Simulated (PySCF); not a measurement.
Delta-SCF ions had no search for a lower state. Excitations are Tamm–Dancoff values on a coarser integration grid. The basis has no diffuse functions, so Rydberg states are missing or too high.

C2H8OSi, SMILES `C[SiH](C)O` (C–Si–O–H torsion 68°) (charge 0, multiplicity 1)

Level of theory: r2SCAN-D4/def2-TZVP run with PySCF.

| Item | Result |
|---|---|
| HOMO | -7.06 eV |
| dipole moment | 0.213 e·Å |
| HOMO–LUMO gap | 7.62 eV |
| LUMO | 0.56 eV |
| S1 excitation (TDA) | 7.64 eV |
| S1 oscillator strength | 0.011 |
| brightest of the four lowest singlets (TDA) | 8.67 eV |
| T1 excitation (TDA) | 7.22 eV |
| S1–T1 gap (TDA) | 0.42 eV |
| vertical ionisation energy (Delta-SCF) | 10.09 eV |
| total energy | -445.7738 Ha |
| cost | around 12 core-minutes (rough) |

```xyz
12

C     -1.1720    -0.8035     0.5248
Si     0.0658     0.1881    -0.4596
C      1.7151     0.2612     0.3917
O     -0.4169     1.7648    -0.6292
H     -2.1517    -0.8223     0.0396
H     -0.8410    -1.8405     0.6340
H     -1.3018    -0.3840     1.5262
H      0.2025    -0.4433    -1.8072
H      2.1321    -0.7393     0.5331
H      1.6191     0.7289     1.3753
H      2.4295     0.8474    -0.1906
H     -1.1876     1.9328    -1.1768
```
